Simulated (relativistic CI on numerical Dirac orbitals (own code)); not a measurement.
## Energy levels of Fm93+

These numbers are calculated, not measured: Dirac-Coulomb-Breit CI, separate exchange-only KLI orbitals for each configuration, a model potential for QED, unscaled Slater integrals (own radial code, finite nucleus).

Configurations in the expansion (outside the closed core 1s2): 2s2.2p3, 2s.2p4, 2p5, 2s2.2p2.3s, 2s2.2p2.3p, 2s2.2p2.3d, 2p4.3s, 2p4.3p, 2p4.3d, 2s.2p3.3s, 2s.2p3.3p, 2s.2p3.3d, 2s2.2p2.4s, 2s2.2p2.4p, 2s2.2p2.4d, 2s2.2p2.4f. Levels of other configurations are missing.

The lowest level is 2s2.2p3 2P°_3/2, with 50 % of that term; Hund's rules for 2s2.2p3 give 4S° with J = 3/2, of which the calculation keeps J, while another term leads.

| No. | Configuration | Term | J | E (Ry) | % | Next component (%) | Landé g |
| --- | --- | --- | --- | --- | --- | --- | --- |
| 1 | 2s2.2p3 | 2P° | 3/2 | 0.00 | 50 | 28 2D° | 1.270 |
| 2 | 2s2.2p3 | 4S° | 3/2 | 442.72 | 56 | 44 2D° | 1.406 |
| 3 | 2s2.2p3 | 2D° | 5/2 | 444.06 | 100 |  | 1.125 |
| 4 | 2s2.2p3 | 2P° | 1/2 | 450.82 | 100 |  | 0.562 |
| 5 | 2s.2p4(3P) | 4P | 5/2 | 485.21 | 68 | 32 2D | 1.397 |
| 6 | 2s.2p4(1S) | 2S | 1/2 | 497.59 | 66 | 23 4P | 1.912 |
| 7 | 2s.2p4(3P) | 2P | 3/2 | 497.74 | 54 | 34 2D | 1.139 |
| 8 | 2s2.2p3 | 2P° | 3/2 | 895.81 | 50 | 28 2D° | 1.261 |
| 9 | 2s.2p4(3P) | 4P | 3/2 | 932.04 | 87 | 9 2D | 1.566 |
| 10 | 2s.2p4(1D) | 2D | 5/2 | 935.13 | 68 | 32 4P | 1.247 |
| 11 | 2s.2p4(3P) | 2P | 1/2 | 943.99 | 66 | 34 4P | 1.301 |
| 12 | 2s.2p4(1D) | 2D | 3/2 | 944.07 | 57 | 42 2P | 0.956 |
| 13 | 2p5 | 2P° | 3/2 | 991.02 | 99 |  | 1.266 |
| 14 | 2p2(3P).3s | 4P | 1/2 | 1154.89 | 45 | 33 2S | 1.962 |
| 15 | 2p2(1S).3p | 2P° | 1/2 | 1167.73 | 48 | 37 4D° | 0.624 |
| 16 | 2p2(1S).3p | 2P° | 3/2 | 1299.56 | 36 | 19 4D° | 1.305 |
| 17 | 2p2(1S).3d | 2D | 3/2 | 1308.68 | 44 | 31 4F | 0.770 |
| 18 | 2p2(1S).3d | 2D | 5/2 | 1338.55 | 38 | 18 4D | 1.173 |
| 19 | 2s.2p4(3P) | 4P | 1/2 | 1390.83 | 43 | 34 2S | 1.874 |
| 20 | 2p5 | 2P° | 1/2 | 1438.14 | 100 |  | 0.562 |
| 21 | 2p2(3P).3s | 4P | 3/2 | 1600.41 | 88 | 9 2P | 1.624 |
| 22 | 2p2(3P).3s | 2P | 1/2 | 1601.53 | 67 | 33 4P | 1.266 |
| 23 | 2p2(1D).3s | 2D | 5/2 | 1601.54 | 66 | 34 4P | 1.265 |
| 24 | 2p2(1D).3s | 2D | 3/2 | 1602.46 | 64 | 35 2P | 0.907 |
| 25 | 2p2(3P).3p | 4P° | 1/2 | 1612.84 | 50 | 28 4D° | 1.708 |
| 26 | 2p2(3P).3p | 4D° | 3/2 | 1613.17 | 53 | 24 2D° | 1.089 |
| 27 | 2p2(1D).3p | 2F° | 5/2 | 1613.82 | 51 | 30 2D° | 1.000 |
| 28 | 2p2(1D).3p | 2P° | 3/2 | 1620.19 | 43 | 25 2D° | 1.265 |
| 29 | 2s.2p3(2P°)<3P°>.3s | 4P° | 5/2 | 1638.61 | 49 | 24 6S° | 1.538 |
| 30 | 2s.2p3(2P°)<3P°>.3s | 2P° | 3/2 | 1642.22 | 35 | 23 4S° | 1.369 |
| 31 | 2s.2p3(2P°)<1P°>.3s | 2P° | 1/2 | 1649.79 | 44 | 29 4D° | 0.812 |
| 32 | 2s.2p3(2P°)<1P°>.3s | 2P° | 3/2 | 1651.22 | 41 | 22 4S° | 1.344 |
| 33 | 2s.2p3(2P°)<3P°>.3p | 2D | 5/2 | 1652.31 | 27 | 21 4P | 1.273 |
| 34 | 2s.2p3(2P°)<3P°>.3p | 4P | 3/2 | 1652.58 | 30 | 19 6P | 1.596 |
| 35 | 2s.2p3(2P°)<1P°>.3p | 2P | 1/2 | 1662.50 | 37 | 29 4P | 1.254 |
| 36 | 2s.2p3(2P°)<1P°>.3p | 2D | 3/2 | 1662.57 | 36 | 20 4F | 0.940 |
| 37 | 2p2(3P).4s | 4P | 1/2 | 1698.01 | 45 | 33 2S | 1.978 |
| 38 | 2p2(1S).4p | 2P° | 1/2 | 1703.23 | 48 | 37 4D° | 0.643 |
| 39 | 2p2(3P).3p | 4D° | 5/2 | 1743.88 | 51 | 36 4P° | 1.387 |
| 40 | 2p2(1D).3p | 2P° | 1/2 | 1744.23 | 38 | 29 4P° | 1.538 |
| 41 | 2p2(3P).3p | 2D° | 3/2 | 1744.54 | 52 | 31 2P° | 1.061 |
| 42 | 2p2(1D).3p | 2F° | 7/2 | 1744.71 | 66 | 34 4D° | 1.183 |
| 43 | 2p2(3P).3p | 4S° | 3/2 | 1747.61 | 35 | 28 2D° | 1.414 |
| 44 | 2p2(1D).3p | 2D° | 5/2 | 1748.13 | 68 | 14 2F° | 1.141 |
| 45 | 2p2(1D).3p | 2P° | 1/2 | 1751.08 | 88 | 8 4D° | 0.561 |
| 46 | 2p2(3P).3d | 4F | 5/2 | 1754.63 | 50 | 40 2F | 0.924 |
| 47 | 2p2(3P).3d | 4F | 3/2 | 1754.79 | 43 | 26 2P | 0.910 |
| 48 | 2p2(3P).3d | 4D | 1/2 | 1755.75 | 76 | 16 2P | 0.302 |
| 49 | 2p2(1D).3d | 2G | 7/2 | 1755.77 | 58 | 25 2F | 0.959 |
| 50 | 2p2(3P).3d | 2D | 5/2 | 1757.13 | 38 | 31 2F | 1.088 |
| 51 | 2p2(1S).4p | 2P° | 3/2 | 1757.47 | 36 | 19 4D° | 1.317 |
| 52 | 2p2(1D).3d | 2D | 3/2 | 1757.62 | 48 | 24 2P | 1.062 |
| 53 | 2p2(1D).3d | 2P | 1/2 | 1758.84 | 40 | 29 4P | 1.445 |
| 54 | 2p2(1S).4d | 2D | 3/2 | 1760.93 | 44 | 31 4F | 0.784 |
| 55 | 2p2(1S).4d | 2D | 5/2 | 1773.72 | 37 | 17 4D | 1.185 |
| 56 | 2p2(1S).4f | 2F° | 5/2 | 1775.09 | 43 | 29 4G° | 0.842 |
| 57 | 2p2(1S).4f | 2F° | 7/2 | 1780.84 | 38 | 17 2G° | 1.128 |
| 58 | 2s.2p3(2P°)<3P°>.3p | 4D | 7/2 | 1781.42 | 35 | 16 6P | 1.346 |
| 59 | 2s.2p3(2P°)<3P°>.3p | 2P | 3/2 | 1783.25 | 28 | 24 4P | 1.440 |
| 60 | 2p2(3P).3d | 4D | 7/2 | 1783.81 | 31 | 29 4F | 1.305 |
| 61 | 2p2(1D).3d | 2G | 9/2 | 1784.13 | 66 | 34 4F | 1.137 |
| 62 | 2p2(3P).3d | 2F | 5/2 | 1784.92 | 42 | 19 4P | 1.124 |
| 63 | 2p2(3P).3d | 2P | 3/2 | 1784.99 | 37 | 19 4P | 1.306 |
| 64 | 2s.2p3(2P°)<3P°>.3p | 4P | 5/2 | 1785.05 | 26 | 25 2s2.2p2.3d 2D | 1.303 |
| 65 | 2s.2p3(2P°)<3P°>.3p | 2P | 1/2 | 1786.24 | 42 | 25 4P | 1.298 |
| 66 | 2p2(1D).3d | 2D | 5/2 | 1786.78 | 31 | 25 4P | 1.284 |
| 67 | 2p2(1D).3d | 2F | 7/2 | 1786.85 | 72 | 13 4F | 1.109 |
| 68 | 2p2(3P).3d | 2D | 3/2 | 1788.11 | 58 | 26 2P | 0.934 |
| 69 | 2p2(3P).3d | 2P | 1/2 | 1788.33 | 53 | 38 2S | 1.286 |
| 70 | 2s.2p3(2P°)<3P°>.3d | 4D° | 5/2 | 1792.92 | 29 | 18 4F° | 1.190 |

Energies count from the lowest computed level; ° marks odd parity. Percentages are summed over parent terms; the parents shown are those of the largest component, closed shells are left out there, and <> holds an intermediate term.

The mean weight of the leading LS term, summed over parents, in these 70 levels is 52 %, and that of the leading jj configuration (from the same eigenvectors) 97 %, so jj coupling describes them better and the LS labels are nominal.

At this charge energies of transitions that change n are usually good to better than 1 %, and those within a shell (Δn = 0) to a few per cent.

LS names give the leading component of a level, which can be under half, so a name can repeat, a term be missing and a line seem to break the LS rules.

The calculation behind this took 1.1 s of wall time on one thread (processor not recorded).
